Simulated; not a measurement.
Reactions of `BC[SiH3]`.

Computed with an electronic-structure code on PBE0-D4/def2-TZVP structures; ΔE is electronic, products minus reactants. CBS: MP2 limit from def2 TZ/QZ plus the TZ coupled-cluster correction, frozen cores. This one scheme is used for every species. DFT in def2-TZVPP. No spin–orbit coupling; open shells (•) take unrestricted orbitals. def2 core potentials past Kr. For As, I outer-core shells are correlated without core-valence functions, which leaves a few kJ/mol of doubt a bond. Scalar relativity is left out up to krypton. One conformer a species, not always the lowest. Close contacts that the SMILES don't draw, and that count in the energies: N···B 1.89 Å in `B1C=NC1`; N···B 1.93 Å in `BB1C=NC1`.

| reaction | MP2/CBS(def2) (kJ/mol) | PBE0-D4 (kJ/mol) |
| --- | --- | --- |
| `BC[SiH3]` + `[SiH3][AsH2]` → `[SiH3]CB[AsH2]` + SiH₄ | 1 | 5 |
| `BC[SiH3]` → `B[SiH2]C` | 52 | 43 |
| `BC[SiH3]` + HI → `[SiH3]CI` + BH₃ | 64 | 82 |
| `BC[SiH3]` → `CB[SiH3]` | 40 | 25 |
| `BC[SiH3]` + `C#CO[CH2][AlH][OH]` → `[OH][AlH][CH2]O[SiH3]` + `BCC#C` | -110 | -87 |
| `BC[SiH3]` + `B1C=NC1` → `BB1C=NC1` + `C[SiH3]` | 31 | 23 |
| `BC[SiH3]` + `BS` → `BSB` + `C[SiH3]` | -52 | -47 |
| `BC[SiH3]` + `O[AsH2]` → `[SiH3]O[AsH2]` + `BC` | -80 | -69 |
| `BC[SiH3]` + `CNBN` → `BNBNC` + `C[SiH3]` | -102 | -99 |
| `BC[SiH3]` → `[BH2]`• + `[CH2][SiH3]`• | 483 | 462 |

(1) Give the CCSD(T)/CBS values in the same order. (An estimate is asked.)

Largest T1 diagnostic: 0.015, for `BB1C=NC1`.

Answers

(1) The calculation gave: 2, 45, 68, 32, -107, 26, -49, -78, -103, 468 kJ/mol.

Wall times of runs on species here (2 to 13 atoms): PBE0-D4/def2-TZVPP single point (24 runs), 0.35 to 3.7 s each; PBE0-D4/def2-TZVP relaxation (24 runs), 2 s to 1.7 min each; CCSD(T)/def2-TZVPP single point (24 runs), 0.8 s to 2.8 min each; PBE0-D4/def2-TZVP vibrational analysis (23 runs), 1.7 s to 3.2 min each. They ran on 2 to 4 threads of various AMD EPYC, Arm Neoverse and Intel Xeon processors (where recorded). Some hosts were shared, so the times are rough. The program was a development build.
